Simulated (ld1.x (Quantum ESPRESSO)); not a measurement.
**What the settings do to the RRKJ potential of aluminium (Al)**

Base potential:

* Element: Al (Z = 13)
* Generator: ld1.x (Quantum ESPRESSO) 7.5
* Type: norm-conserving RRKJ (Kleinman–Bylander form)
* Functional: LDA (PZ)
* Relativity: scalar-relativistic
* Frozen core: [Ne]
* Valence charge: 3
* Reference configuration: 3s2 3p0 (charge +1)
* Partial waves: 3s (bound): rc 1.75 bohr; 3p (bound, empty): rc 1.95 bohr; 3d channel at 0.1 Ry: rc 1.85 bohr
* Local potential: all-electron potential smoothed inside 1.45 bohr (lloc = -1)
* Core correction: a·sin(br)/r model core inside 1.25 bohr

Cutoffs, loose and tight: the cutoffs (Ry, on a coarse ladder) from which the occupation-weighted sum of valence levels, in a spherical-Bessel basis at the reference potential, stays within 10 and 1 mRy of its value at 400 Ry. They do not see the model core or the augmentation charge, which bear on the density cutoff. Test errors are all-electron minus pseudo excitation energies from the reference, over the configurations 3s2 3p1; 3s1 3p0; 3s2 3p0.5; 3s1 3p1; 3s0 3p3; 3s2 3p1.3; 3s1 3p2 (two spin-polarised tests are not counted in the largest error). A dash means not determined; rows that change the core or the reference have their own tests.

```tsv
change	outcome	cutoff, loose	cutoff, tight	bound ghosts	largest test error (meV)
base	generated	12 Ry	18 Ry	none	+8.7
all radii but the core radius scaled by about 0.78 (s 1.36, p 1.52, d 1.44 bohr); local potential all-electron potential smoothed inside 1.14 bohr (lloc = -1)	failed: compute_chi: n is too large	–	–	–	–
all radii but the core radius scaled by about 0.88 (s 1.54, p 1.70, d 1.62 bohr); local potential all-electron potential smoothed inside 1.26 bohr (lloc = -1)	failed: compute_chi: n is too large	–	–	–	–
all radii but the core radius scaled by about 1.05 (s 1.84, p 2.06, d 1.94 bohr); local potential all-electron potential smoothed inside 1.52 bohr (lloc = -1)	failed: compute_phi: phi has nodes before r_c	–	–	–	–
all radii but the core radius scaled by about 1.10 (s 1.92, p 2.14, d 2.04 bohr); local potential all-electron potential smoothed inside 1.60 bohr (lloc = -1)	failed: compute_phi: phi has nodes before r_c	–	–	–	–
all radii but the core radius scaled by about 1.20 (s 2.10, p 2.34, d 2.22 bohr); local potential all-electron potential smoothed inside 1.74 bohr (lloc = -1)	failed: compute_phi: phi has nodes before r_c	–	–	–	–
all radii but the core radius scaled by about 1.32 (s 2.30, p 2.56, d 2.44 bohr); local potential all-electron potential smoothed inside 1.90 bohr (lloc = -1)	failed: compute_phi: phi has nodes before r_c	–	–	–	–
```

Question: What comes out with this change to the base: all radii but the core radius scaled by about 0.96 (s 1.68, p 1.88, d 1.78 bohr); local potential all-electron potential smoothed inside 1.40 bohr (lloc = -1)?

Answer: outcome: generated; cutoff, loose: 10 Ry; cutoff, tight: 15 Ry; bound ghosts: none; largest test error (meV): +9.3.

Question: What comes out with this change to the base: all radii but the core radius scaled by about 1.35 (s 2.38, p 2.64, d 2.50 bohr); local potential all-electron potential smoothed inside 1.96 bohr (lloc = -1)?

Answer: outcome: generated; cutoff, loose: 12 Ry; cutoff, tight: 18 Ry; bound ghosts: none; largest test error (meV): +11.

Reading the sweep of the scale of all radii but the core radius (base = 1) (base included, trends over the rows without a ghost): The generation fails at 0.78, 0.88, 1.05, 1.1, 1.2, 1.32.

Time and hardware: 9 timed runs behind this (6 unconverged or failed) lasted 0.05 to 1.9 s of wall time each (median 0.06 s), on one thread (processor not recorded).
